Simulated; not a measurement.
Species: Bh IV. Configuration: [Rn] 5f14 6d3.5 6f0.5 (fractional occupations, a model configuration). Calculated with a radial shooting solver on a logarithmic mesh with Libxc functionals: scalar-relativistic Kohn-Sham, Wu-Cohen GGA, spin-polarised, spherical densities, finite nucleus; open shells are filled with parallel spins first (spin-orbit coupling, left out, can overturn this in heavy ions); Fermi nuclear charge, rms radius 5.97 fm (estimated from 0.836 A^(1/3) + 0.57 fm).

Radial electron density D(r) = 4 pi r^2 rho(r):

| r (bohr) | D(r) (e/bohr) | spin D(r) |
|---|---|---|
| 0.0007623 | 38.33 | -0.000170 |
| 0.0008945 | 45.68 | -0.000201 |
| 0.001058 | 54.56 | -0.000238 |
| 0.001242 | 64.19 | -0.000276 |
| 0.001457 | 74.93 | -0.000318 |
| 0.001724 | 87.32 | -0.000364 |
| 0.002023 | 99.96 | -0.000410 |
| 0.002374 | 113.1 | -0.000454 |
| 0.002786 | 126.2 | -0.000496 |
| 0.003295 | 139.2 | -0.000537 |
| 0.003867 | 150.1 | -0.000571 |
| 0.004538 | 158.4 | -0.000605 |
| 0.005369 | 163.6 | -0.000646 |
| 0.0063 | 164.5 | -0.000704 |
| 0.007393 | 161.4 | -0.000803 |
| 0.008746 | 154.7 | -0.000974 |
| 0.01026 | 147.1 | -0.00122 |
| 0.01204 | 141.1 | -0.00151 |
| 0.01425 | 140.5 | -0.00173 |
| 0.01672 | 148.0 | -0.00154 |
| 0.01962 | 164.1 | -0.000292 |
| 0.02321 | 187.3 | 0.00333 |
| 0.02724 | 208.4 | 0.0106 |
| 0.03196 | 220.1 | 0.0235 |
| 0.03781 | 216.4 | 0.0445 |
| 0.04437 | 199.7 | 0.0709 |
| 0.05207 | 181.1 | 0.0993 |
| 0.06159 | 175.1 | 0.121 |
| 0.07228 | 188.7 | 0.121 |
| 0.08482 | 210.3 | 0.0919 |
| 0.09954 | 218.1 | 0.0385 |
| 0.1177 | 197.6 | -0.0120 |
| 0.1382 | 164.1 | -0.0100 |
| 0.1622 | 145.7 | 0.0622 |
| 0.1918 | 154.7 | 0.168 |
| 0.2251 | 167.5 | 0.200 |
| 0.2642 | 154.6 | 0.115 |
| 0.3125 | 113.7 | 0.00188 |
| 0.3667 | 77.76 | 0.0500 |
| 0.4303 | 64.44 | 0.278 |
| 0.5091 | 65.73 | 0.460 |
| 0.5974 | 63.19 | 0.326 |
| 0.701 | 52.07 | 0.000456 |
| 0.8293 | 38.07 | -0.0787 |
| 0.9732 | 27.66 | 0.414 |
| 1.142 | 20.11 | 1.32 |
| 1.351 | 13.71 | 2.21 |
| 1.585 | 8.697 | 2.56 |
| 1.86 | 4.995 | 2.32 |
| 2.201 | 2.544 | 1.68 |
| 2.583 | 1.251 | 1.03 |
| 3.031 | 0.5926 | 0.550 |
| 3.557 | 0.2924 | 0.287 |
| 4.207 | 0.1591 | 0.159 |
| 4.937 | 0.09457 | 0.0946 |
| 5.794 | 0.05077 | 0.0508 |
| 6.854 | 0.02100 | 0.0210 |
| 8.043 | 0.006565 | 0.00657 |
| 9.438 | 0.001368 | 0.00137 |
| 11.17 | 0.0001581 | 0.000158 |

D(r) has 5 maxima, at r = 0.00600, 0.0335, 0.0964, 0.229, 0.530 bohr, and minima at 0.0134, 0.0597, 0.166, 0.444 bohr, inside which lie 1.79, 10.63, 30.32, 62.84 electrons.

Time and hardware: the run behind this took 0.71 s on one thread (processor not recorded).
